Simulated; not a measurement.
A set of 12 reactions (isomerisation), with CCSD(T)/CBS values in kJ/mol:

| reaction | ΔE |
| --- | --- |
| `CC(C)[SiH2]O` → `CC(C)O[SiH3]` | 60.4 |
| `CCS(C)=O` → `COC(C)S` | -28.0 |
| `O=C(O)CCO` → `CC(O)(O)C=O` | 55.8 |
| `C1COCOCCO1` → `OCC1OCCCO1` | -61.7 |
| `CCC(C)(C)C(C)=O` → `C[C@H]1CC[C@H](O)CC1` | -23.0 |
| `C[Si]C(C)C` → `C/C=C(\C)[SiH3]` | -71.9 |
| `F/C=C(F)/C(F)=C/F` → `FC1=C(F)[C@@H](F)[C@@H]1F` | -4.1 |
| `C#CSCC` → `C/C=C1\CS1` | -43.6 |
| `F/C=C(F)/C(F)=C/F` → `FC(F)=CC=C(F)F` | -67.6 |
| `N[SiH2][SiH2]S` → `N[SiH2]S[SiH3]` | -77.6 |
| `C[Si]C(C)C` → `CC/C=C/[SiH3]` | -70.5 |
| `CC1(I)CO1` → `O/C=C/CI` | -57.8 |

Computed with an electronic-structure code on PBE0-D4/def2-TZVP structures; ΔE is electronic, products minus reactants. CCSD(T)/CBS adds triple-zeta CCSD(T) − MP2 to the extrapolated MP2 energy (def2 sets, frozen cores). Double bonds are as drawn, so ΔE can hold a change between cis and trans. Functionals use def2-TZVPP. Elements past krypton have def2 core potentials. For I outer-core shells are correlated without core-valence functions, which leaves a few kJ/mol of doubt a bond. Each species was taken in one conformer, which may not be the lowest.

(1) Give the mean, mean absolute and largest difference (level minus CCSD(T)/CBS, kJ/mol) for: PBE-D4, r2SCAN-D4, PBE0-D4, ωB97X-V, ωB97M-V, B2PLYP, PBE, r2SCAN, PBE0, HF/def2-TZVPP, SCS-MP2/def2-TZVPP, HF/def2-QZVPP, MP2/def2-QZVPP, SCS-MP2/def2-QZVPP. (An estimate is asked.)

The largest T1 diagnostic in the set is 0.014, for `CCS(C)=O` (customary mark 0.02).

CCSD(T)/CBS is a level of theory with its own doubt, and the functionals carry their triple-zeta basis error, so these figures describe this set and don't rank the functionals.

Answers

(1) The program gave:
```json
{"level": "PBE-D4", "mean": "3.4", "mean absolute": "8.2", "largest": "-24.0"}
{"level": "r2SCAN-D4", "mean": "0.2", "mean absolute": "7.7", "largest": "-18.7"}
{"level": "PBE0-D4", "mean": "-0.6", "mean absolute": "7.3", "largest": "-24.6"}
{"level": "ωB97X-V", "mean": "-1.3", "mean absolute": "6.7", "largest": "14.9"}
{"level": "ωB97M-V", "mean": "0.8", "mean absolute": "4.9", "largest": "9.0"}
{"level": "B2PLYP", "mean": "0.3", "mean absolute": "5.9", "largest": "11.3"}
{"level": "PBE", "mean": "2.2", "mean absolute": "7.4", "largest": "-24.3"}
{"level": "r2SCAN", "mean": "-0.1", "mean absolute": "7.7", "largest": "-18.7"}
{"level": "PBE0", "mean": "-1.6", "mean absolute": "6.6", "largest": "-24.9"}
{"level": "HF/def2-TZVPP", "mean": "-7.2", "mean absolute": "15.6", "largest": "-35.2"}
{"level": "SCS-MP2/def2-TZVPP", "mean": "-1.9", "mean absolute": "5.5", "largest": "-10.1"}
{"level": "HF/def2-QZVPP", "mean": "-6.8", "mean absolute": "15.4", "largest": "-35.8"}
{"level": "MP2/def2-QZVPP", "mean": "-1.2", "mean absolute": "5.5", "largest": "-9.7"}
{"level": "SCS-MP2/def2-QZVPP", "mean": "-1.6", "mean absolute": "4.5", "largest": "-10.9"}
```

Wall-clock times of runs on species here (10 to 22 atoms): PBE-D4/def2-TZVPP single point (22 runs), 1.1 to 11 s each on 2 to 4 threads, plus one NVIDIA H100 GPU for 4 of the runs; r2SCAN-D4/def2-TZVPP single point (22 runs), 1.6 to 8 s each on 2 to 4 threads, plus one NVIDIA H100 GPU for 4 of the runs; B97M-V/def2-TZVPP single point (17 runs), 2.9 to 13 s each on 2 to 4 threads, plus one NVIDIA H100 GPU for 3 of the runs; wB97M-V/def2-TZVPP single point (22 runs), 4.1 to 17 s each on 2 to 4 threads, plus one NVIDIA H100 GPU for 4 of the runs; PBE0-D4/def2-TZVP relaxation (22 runs), 10 to 61 s each on 2 to 4 threads, plus one NVIDIA H100 GPU for 4 of the runs; CCSD(T)/def2-TZVPP single point (22 runs), 15 s to 20 min each on 2 to 4 threads, plus one NVIDIA H100 GPU for 4 of the runs. They ran on various AMD EPYC, Arm Neoverse and Intel Xeon processors (where recorded). Some hosts and some GPUs were shared, and the program was a development build.
